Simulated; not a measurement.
Spin polarisation of the 6d6 shell in Hs. Start: [Rn] 5f14 6d(up 3, down 3) 7s2; electrons of 6d are moved from spin down to spin up, other shells keep equal spins. Method: scalar-relativistic Kohn-Sham, r2SCAN, spin-polarised, spherical densities, finite nucleus; meta-GGA in the generalised Kohn-Sham scheme; Fermi nuclear charge, rms radius of each element as measured or else 0.836 A^(1/3) + 0.57 fm; computed with a radial shooting solver on a logarithmic mesh with Libxc functionals.

| moment (Bohr magnetons) | E - E(0) (eV) | e(6d up) (eV) | e(6d down) (eV) | 7s down minus up (eV) | 5f down minus up (eV) | 6p down minus up (eV) |
|---|---|---|---|---|---|---|
| 0 | 0.000 | -5.269 | -5.269 | 0.000 | 0.000 | 0.000 |
| 1 | -0.181 | -5.615 | -4.889 | 0.537 | 0.112 | 0.578 |
| 2 | -0.725 | -5.922 | -4.474 | 1.067 | 0.225 | 1.151 |
| 3 | -1.627 | -6.188 | -4.025 | 1.582 | 0.338 | 1.716 |
| 4 | -2.886 | -6.409 | -3.533 | 2.073 | 0.452 | 2.269 |

At moment 4 the spin-polarisation energy is -2.886 eV and the 6d exchange splitting 2.876 eV, that is 0.719 eV per Bohr magneton; E = -I m^2/4 would give I = 0.722 eV.

Run times: 5 timed runs behind this took 0.35 to 0.38 s of wall time each (median 0.37 s), on one thread (processor not recorded).
